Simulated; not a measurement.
## Molecular dynamics of BrCl2GaH2

Input file:

```yaml
crystal:
  periodic: [false, false, false]
  atoms:
    - { symbol: Ga, position_ang: [0.01478, -0.220015, 0.001985] }
    - { symbol: H, position_ang: [0.020677, 0.070237, 1.664707] }
    - { symbol: Cl, position_ang: [1.884692, 0.198729, -0.973968] }
    - { symbol: Cl, position_ang: [-1.886496, 0.117034, -0.944651] }
    - { symbol: Br, position_ang: [0.075507, -2.614379, 1.055307] }
    - { symbol: H, position_ang: [0.04704, -1.095307, 1.74262] }
basis:
  gaussian: { orbitals: def2-SVP }
hamiltonian:
  xc: pbe
md:
  timestep: 0.5
  n_steps: 200
  ensemble: nve
  temperature: 300.0
  initial_velocities: maxwell_boltzmann
  seed: 8907
```

Command:

```bash
$ dft run input.yaml --threads 4 --pin off --max-ram 5120MiB --backend cpu --events-out ev --progress --plain --runs-dir out
```

It starts at the highest image of a converged band, a first-order saddle point between two minima.

Output, in part (one step line in 3, the closing report, with atoms numbered from 0):

```
md step     0: t =     0.00 fs  T =   300.0 K  F+E_penalty+E_count = -147452.94245713 eV  E_kin = 0.155112 eV  conserved = -147452.78734513 eV  (26 SCF iters)
md step     3: t =     1.50 fs  T =   292.5 K  F+E_penalty+E_count = -147452.93853362 eV  E_kin = 0.151255 eV  conserved = -147452.78727888 eV  (30 SCF iters)
md step     6: t =     3.00 fs  T =   281.3 K  F+E_penalty+E_count = -147452.93263496 eV  E_kin = 0.145438 eV  conserved = -147452.78719735 eV  (30 SCF iters)
md step     9: t =     4.50 fs  T =   286.3 K  F+E_penalty+E_count = -147452.93518343 eV  E_kin = 0.148048 eV  conserved = -147452.78713581 eV  (29 SCF iters)
md step    12: t =     6.00 fs  T =   322.1 K  F+E_penalty+E_count = -147452.95372715 eV  E_kin = 0.166539 eV  conserved = -147452.78718829 eV  (29 SCF iters)
md step    15: t =     7.50 fs  T =   374.2 K  F+E_penalty+E_count = -147452.98098466 eV  E_kin = 0.193471 eV  conserved = -147452.78751382 eV  (28 SCF iters)
md step    18: t =     9.00 fs  T =   378.4 K  F+E_penalty+E_count = -147452.98334485 eV  E_kin = 0.195632 eV  conserved = -147452.78771251 eV  (28 SCF iters)
md step    21: t =    10.50 fs  T =   348.3 K  F+E_penalty+E_count = -147452.96688759 eV  E_kin = 0.180096 eV  conserved = -147452.78679178 eV  (26 SCF iters)
md step    24: t =    12.00 fs  T =   468.3 K  F+E_penalty+E_count = -147453.02965568 eV  E_kin = 0.242117 eV  conserved = -147452.78753848 eV  (28 SCF iters)
md step    27: t =    13.50 fs  T =   595.4 K  F+E_penalty+E_count = -147453.09586437 eV  E_kin = 0.307853 eV  conserved = -147452.78801133 eV  (29 SCF iters)
md step    30: t =    15.00 fs  T =   606.0 K  F+E_penalty+E_count = -147453.10053301 eV  E_kin = 0.313351 eV  conserved = -147452.78718209 eV  (29 SCF iters)
md step    33: t =    16.50 fs  T =   675.9 K  F+E_penalty+E_count = -147453.13629205 eV  E_kin = 0.349443 eV  conserved = -147452.78684884 eV  (26 SCF iters)
md step    36: t =    18.00 fs  T =   872.4 K  F+E_penalty+E_count = -147453.23911233 eV  E_kin = 0.451058 eV  conserved = -147452.78805443 eV  (27 SCF iters)
md step    39: t =    19.50 fs  T =   939.2 K  F+E_penalty+E_count = -147453.27387716 eV  E_kin = 0.485619 eV  conserved = -147452.78825857 eV  (27 SCF iters)
md step    42: t =    21.00 fs  T =   970.6 K  F+E_penalty+E_count = -147453.28837318 eV  E_kin = 0.501829 eV  conserved = -147452.78654406 eV  (28 SCF iters)
md step    45: t =    22.50 fs  T =  1198.4 K  F+E_penalty+E_count = -147453.40871535 eV  E_kin = 0.619626 eV  conserved = -147452.78908891 eV  (30 SCF iters)
md step    48: t =    24.00 fs  T =  1184.6 K  F+E_penalty+E_count = -147453.39960136 eV  E_kin = 0.612466 eV  conserved = -147452.78713584 eV  (30 SCF iters)
md step    51: t =    25.50 fs  T =  1252.4 K  F+E_penalty+E_count = -147453.43442216 eV  E_kin = 0.647532 eV  conserved = -147452.78689012 eV  (28 SCF iters)
md step    54: t =    27.00 fs  T =  1448.7 K  F+E_penalty+E_count = -147453.53821643 eV  E_kin = 0.749060 eV  conserved = -147452.78915629 eV  (29 SCF iters)
md step    57: t =    28.50 fs  T =  1392.2 K  F+E_penalty+E_count = -147453.50639939 eV  E_kin = 0.719816 eV  conserved = -147452.78658386 eV  (28 SCF iters)
md step    60: t =    30.00 fs  T =  1534.0 K  F+E_penalty+E_count = -147453.58171463 eV  E_kin = 0.793144 eV  conserved = -147452.78857067 eV  (29 SCF iters)
md step    63: t =    31.50 fs  T =  1607.5 K  F+E_penalty+E_count = -147453.61932735 eV  E_kin = 0.831128 eV  conserved = -147452.78819918 eV  (29 SCF iters)
md step    66: t =    33.00 fs  T =  1557.1 K  F+E_penalty+E_count = -147453.59154493 eV  E_kin = 0.805064 eV  conserved = -147452.78648074 eV  (28 SCF iters)
md step    69: t =    34.50 fs  T =  1737.9 K  F+E_penalty+E_count = -147453.68691381 eV  E_kin = 0.898576 eV  conserved = -147452.78833826 eV  (28 SCF iters)
md step    72: t =    36.00 fs  T =  1771.4 K  F+E_penalty+E_count = -147453.70423242 eV  E_kin = 0.915902 eV  conserved = -147452.78833073 eV  (28 SCF iters)
md step    75: t =    37.50 fs  T =  1782.5 K  F+E_penalty+E_count = -147453.70853750 eV  E_kin = 0.921640 eV  conserved = -147452.78689706 eV  (27 SCF iters)
md step    78: t =    39.00 fs  T =  1952.7 K  F+E_penalty+E_count = -147453.79874469 eV  E_kin = 1.009618 eV  conserved = -147452.78912668 eV  (27 SCF iters)
md step    81: t =    40.50 fs  T =  1872.3 K  F+E_penalty+E_count = -147453.75465353 eV  E_kin = 0.968044 eV  conserved = -147452.78660934 eV  (28 SCF iters)
md step    84: t =    42.00 fs  T =  1993.4 K  F+E_penalty+E_count = -147453.81821468 eV  E_kin = 1.030668 eV  conserved = -147452.78754619 eV  (27 SCF iters)
md step    87: t =    43.50 fs  T =  2111.9 K  F+E_penalty+E_count = -147453.88128204 eV  E_kin = 1.091913 eV  conserved = -147452.78936928 eV  (27 SCF iters)
md step    90: t =    45.00 fs  T =  2031.8 K  F+E_penalty+E_count = -147453.83637932 eV  E_kin = 1.050513 eV  conserved = -147452.78586612 eV  (28 SCF iters)
md step    93: t =    46.50 fs  T =  2219.5 K  F+E_penalty+E_count = -147453.93712616 eV  E_kin = 1.147553 eV  conserved = -147452.78957304 eV  (27 SCF iters)
md step    96: t =    48.00 fs  T =  2135.1 K  F+E_penalty+E_count = -147453.89096307 eV  E_kin = 1.103920 eV  conserved = -147452.78704273 eV  (27 SCF iters)
md step    99: t =    49.50 fs  T =  2154.5 K  F+E_penalty+E_count = -147453.90091545 eV  E_kin = 1.113938 eV  conserved = -147452.78697784 eV  (27 SCF iters)
md step   102: t =    51.00 fs  T =  2291.3 K  F+E_penalty+E_count = -147453.97427200 eV  E_kin = 1.184696 eV  conserved = -147452.78957587 eV  (25 SCF iters)
md step   105: t =    52.50 fs  T =  2149.4 K  F+E_penalty+E_count = -147453.89725163 eV  E_kin = 1.111312 eV  conserved = -147452.78593955 eV  (24 SCF iters)
md step   108: t =    54.00 fs  T =  2263.5 K  F+E_penalty+E_count = -147453.95969183 eV  E_kin = 1.170323 eV  conserved = -147452.78936906 eV  (25 SCF iters)
md step   111: t =    55.50 fs  T =  2181.7 K  F+E_penalty+E_count = -147453.91568977 eV  E_kin = 1.128042 eV  conserved = -147452.78764809 eV  (26 SCF iters)
md step   114: t =    57.00 fs  T =  2079.5 K  F+E_penalty+E_count = -147453.86179010 eV  E_kin = 1.075179 eV  conserved = -147452.78661154 eV  (25 SCF iters)
md step   117: t =    58.50 fs  T =  2180.0 K  F+E_penalty+E_count = -147453.91632030 eV  E_kin = 1.127127 eV  conserved = -147452.78919306 eV  (27 SCF iters)
md step   120: t =    60.00 fs  T =  2021.0 K  F+E_penalty+E_count = -147453.83179625 eV  E_kin = 1.044918 eV  conserved = -147452.78687802 eV  (25 SCF iters)
md step   123: t =    61.50 fs  T =  2018.8 K  F+E_penalty+E_count = -147453.83225571 eV  E_kin = 1.043777 eV  conserved = -147452.78847861 eV  (25 SCF iters)
md step   126: t =    63.00 fs  T =  1972.7 K  F+E_penalty+E_count = -147453.80826200 eV  E_kin = 1.019947 eV  conserved = -147452.78831541 eV  (24 SCF iters)
md step   129: t =    64.50 fs  T =  1790.5 K  F+E_penalty+E_count = -147453.71217818 eV  E_kin = 0.925754 eV  conserved = -147452.78642377 eV  (25 SCF iters)
md step   132: t =    66.00 fs  T =  1857.6 K  F+E_penalty+E_count = -147453.74896422 eV  E_kin = 0.960469 eV  conserved = -147452.78849493 eV  (26 SCF iters)
md step   135: t =    67.50 fs  T =  1762.9 K  F+E_penalty+E_count = -147453.69960531 eV  E_kin = 0.911501 eV  conserved = -147452.78810456 eV  (24 SCF iters)
md step   138: t =    69.00 fs  T =  1681.8 K  F+E_penalty+E_count = -147453.65676199 eV  E_kin = 0.869583 eV  conserved = -147452.78717927 eV  (25 SCF iters)
md step   141: t =    70.50 fs  T =  1731.4 K  F+E_penalty+E_count = -147453.68416587 eV  E_kin = 0.895208 eV  conserved = -147452.78895803 eV  (24 SCF iters)
md step   144: t =    72.00 fs  T =  1558.9 K  F+E_penalty+E_count = -147453.59248404 eV  E_kin = 0.806018 eV  conserved = -147452.78646598 eV  (25 SCF iters)
md step   147: t =    73.50 fs  T =  1626.9 K  F+E_penalty+E_count = -147453.62892542 eV  E_kin = 0.841159 eV  conserved = -147452.78776662 eV  (25 SCF iters)
md step   150: t =    75.00 fs  T =  1659.2 K  F+E_penalty+E_count = -147453.64698922 eV  E_kin = 0.857892 eV  conserved = -147452.78909704 eV  (23 SCF iters)
md step   153: t =    76.50 fs  T =  1555.9 K  F+E_penalty+E_count = -147453.59056042 eV  E_kin = 0.804482 eV  conserved = -147452.78607796 eV  (24 SCF iters)
md step   156: t =    78.00 fs  T =  1705.8 K  F+E_penalty+E_count = -147453.67143447 eV  E_kin = 0.881983 eV  conserved = -147452.78945106 eV  (23 SCF iters)
md step   159: t =    79.50 fs  T =  1590.8 K  F+E_penalty+E_count = -147453.60925843 eV  E_kin = 0.822482 eV  conserved = -147452.78677611 eV  (25 SCF iters)
md step   162: t =    81.00 fs  T =  1643.2 K  F+E_penalty+E_count = -147453.63679630 eV  E_kin = 0.849619 eV  conserved = -147452.78717689 eV  (26 SCF iters)
md step   165: t =    82.50 fs  T =  1775.1 K  F+E_penalty+E_count = -147453.70737281 eV  E_kin = 0.917815 eV  conserved = -147452.78955737 eV  (24 SCF iters)
md step   168: t =    84.00 fs  T =  1662.2 K  F+E_penalty+E_count = -147453.64514002 eV  E_kin = 0.859422 eV  conserved = -147452.78571791 eV  (24 SCF iters)
md step   171: t =    85.50 fs  T =  1834.3 K  F+E_penalty+E_count = -147453.73792932 eV  E_kin = 0.948388 eV  conserved = -147452.78954087 eV  (24 SCF iters)
md step   174: t =    87.00 fs  T =  1769.5 K  F+E_penalty+E_count = -147453.70216963 eV  E_kin = 0.914884 eV  conserved = -147452.78728604 eV  (25 SCF iters)
md step   177: t =    88.50 fs  T =  1759.5 K  F+E_penalty+E_count = -147453.69645573 eV  E_kin = 0.909707 eV  conserved = -147452.78674860 eV  (26 SCF iters)
md step   180: t =    90.00 fs  T =  1921.0 K  F+E_penalty+E_count = -147453.78269661 eV  E_kin = 0.993253 eV  conserved = -147452.78944343 eV  (24 SCF iters)
md step   183: t =    91.50 fs  T =  1806.5 K  F+E_penalty+E_count = -147453.72029058 eV  E_kin = 0.934030 eV  conserved = -147452.78626078 eV  (24 SCF iters)
md step   186: t =    93.00 fs  T =  1916.3 K  F+E_penalty+E_count = -147453.77984386 eV  E_kin = 0.990803 eV  conserved = -147452.78904085 eV  (24 SCF iters)
md step   189: t =    94.50 fs  T =  1893.8 K  F+E_penalty+E_count = -147453.76709400 eV  E_kin = 0.979162 eV  conserved = -147452.78793185 eV  (24 SCF iters)
md step   192: t =    96.00 fs  T =  1798.5 K  F+E_penalty+E_count = -147453.71641610 eV  E_kin = 0.929912 eV  conserved = -147452.78650428 eV  (25 SCF iters)
md step   195: t =    97.50 fs  T =  1930.8 K  F+E_penalty+E_count = -147453.78722902 eV  E_kin = 0.998291 eV  conserved = -147452.78893779 eV  (25 SCF iters)
md step   198: t =    99.00 fs  T =  1832.4 K  F+E_penalty+E_count = -147453.73485998 eV  E_kin = 0.947448 eV  conserved = -147452.78741157 eV  (24 SCF iters)
md step   200: t =   100.00 fs  T =  1778.0 K  F+E_penalty+E_count = -147453.70548172 eV  E_kin = 0.919285 eV  conserved = -147452.78619687 eV  (25 SCF iters)
Total energy: -147453.70552508 eV, -5418.8237303351 hartree
Atom 0 at     0.066759    -0.757596    -0.401440 Å, force    -0.366774    -0.064436     1.091101 eV/Å
Atom 1 at     0.028757     4.231694     3.094739 Å, force     0.237731    -1.728322    -1.859694 eV/Å
Atom 2 at     1.725569     0.523712    -0.686623 Å, force     0.664892     0.022455    -0.282795 eV/Å
Atom 3 at    -1.742513     0.352577    -0.638678 Å, force    -0.399811    -0.108368    -0.283118 eV/Å
Atom 4 at     0.037829    -2.519718     1.102502 Å, force     0.101693     0.150815    -0.524493 eV/Å
Atom 5 at    -0.037219     4.710797     3.609974 Å, force    -0.237732     1.727857     1.858999 eV/Å
Dipole moment:     0.057113    -0.196070    -0.148049 e Å
```

The run went to its last step. The conserved energy stayed within 0.38 meV per atom of its start (net change 0.19 meV per atom), so the integration is sound. The kinetic energy rose, since the run started high on the potential surface and went downhill. It ends in pieces (BrCl2Ga + H2), so much of that is their flight and rotation, not heat. A run of 0.1 ps of so small a system gives no equilibrium averages. The orbitals stay closed-shell, which can raise the energy where a bond breaks towards radicals; this wasn't checked here.

Between its relaxed ends the band would form H2–H6 and break Ga1–H2, Br5–H6. These pairs go: H2–H6 1.17 → 0.71 Å, Ga1–H2 1.69 → 6.09 Å, Br5–H6 1.67 → 7.65 Å. In the last frame they stand as after the step (other bonds may differ from the relaxed reactants and products). It ends as BrCl2Ga + H2. Pairs count as bonded within 1.25 times the sum of covalent radii (0.12 Å more for H–H).

Last frame:

```xyz
6
Properties=species:S:1:pos:R:3
Ga 0.067 -0.758 -0.401
H 0.029 4.232 3.095
Cl 1.726 0.524 -0.687
Cl -1.742 0.353 -0.639
Br 0.038 -2.520 1.103
H -0.037 4.711 3.610
```

Run time: 99 s on 4 threads of Intel(R) Xeon(R) 6975P-C (Granite Rapids), on a shared host, peak memory 0.19 GiB.
